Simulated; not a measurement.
Cost and result up the ladder for Al(NMe3)Et3 (C9H24AlN) (35 atoms). Charge 0, multiplicity 1. Geometry: PBE-D4/def2-SVP.

```xyz
35

Al   -0.203   -0.175   -0.307
N     1.038    1.111    0.861
C     1.093    2.436    0.205
C     0.465    1.246    2.219
C     2.392    0.523    0.936
H     1.708    3.148    0.801
H     0.067    2.839    0.105
H     1.529    2.333   -0.805
H    -0.546    1.688    2.151
H     0.381    0.249    2.687
H     1.107    1.896    2.856
H     2.339   -0.464    1.430
H     2.788    0.381   -0.087
H     3.082    1.184    1.507
C    -2.042    0.522    0.097
C    -3.094   -0.056   -0.867
H    -2.077    1.637    0.043
H    -2.332    0.275    1.145
H    -4.130    0.294   -0.659
H    -2.875    0.211   -1.924
H    -3.124   -1.167   -0.825
C     0.172   -2.028    0.364
C    -0.097   -2.383    1.834
H     1.198   -2.351    0.072
H    -0.492   -2.656   -0.280
H    -0.048   -3.474    2.047
H     0.640   -1.910    2.523
H    -1.100   -2.039    2.168
C     0.479    0.151   -2.170
C     0.084   -0.967   -3.153
H     1.591    0.256   -2.178
H     0.096    1.127   -2.550
H     0.448   -0.795   -4.190
H     0.483   -1.954   -2.834
H    -1.020   -1.086   -3.222
```

The program on 4 threads of Arm Neoverse V1 on a shared host. Times are rough, and most runs start from the orbitals of an earlier one. r2SCAN0-D4/def2-TZVP serves as the yardstick here, not as an exact answer. Differences are given only for rows in sets of like size (and for xTB, whose basis is part of the method), since another set adds its own error. Binding counts from free atoms at the same level (Al doublet, N quartet, C triplet, H doublet; other spins of the atoms weren't run), without zero-point energy or a counterpoise term.

B3LYP takes the VWN-RPA correlation. Correlated methods freeze 15 core orbitals. The rows differ in basis, and correlated rows in double-zeta sets carry the largest basis error.

Correlated methods converge slowly with the basis, most of all in double-zeta sets.

| level | functions | wall time |
| --- | --- | --- |
| HF/6-31G | 151 | 2.5 s |
| B3LYP-D4/6-31G | 151 | 6 s |
| PBE-D4/def2-SVP | 278 | 7.5 s |
| PBE0-D4/def2-SVP | 278 | 13 s |
| MP2/def2-SVP | 278 | 13 s |
| PBE-D4/def2-TZVP (with forces) | 491 | 18 s |
| r2SCAN-D4/def2-TZVP | 491 | 26 s |
| PBE0-D4/def2-TZVP | 491 | 31 s |
| r2SCAN0-D4/def2-TZVP | 491 | 41 s |
| B97M-V/def2-TZVP | 491 | 57 s |

(1) Estimate what each level gives for the binding energy per atom (eV).

Answers

(1) 
```tsv
level	binding energy per atom (eV)	difference from r2SCAN0-D4/def2-TZVP (eV)
HF/6-31G	2.84	–
B3LYP-D4/6-31G	3.89	–
PBE-D4/def2-SVP	4.04	–
PBE0-D4/def2-SVP	4.00	–
MP2/def2-SVP	3.80	–
PBE-D4/def2-TZVP (with forces)	4.00	0.09
r2SCAN-D4/def2-TZVP	3.95	0.03
PBE0-D4/def2-TZVP	3.96	0.05
r2SCAN0-D4/def2-TZVP	3.91	0.00
B97M-V/def2-TZVP	3.94	0.03
```
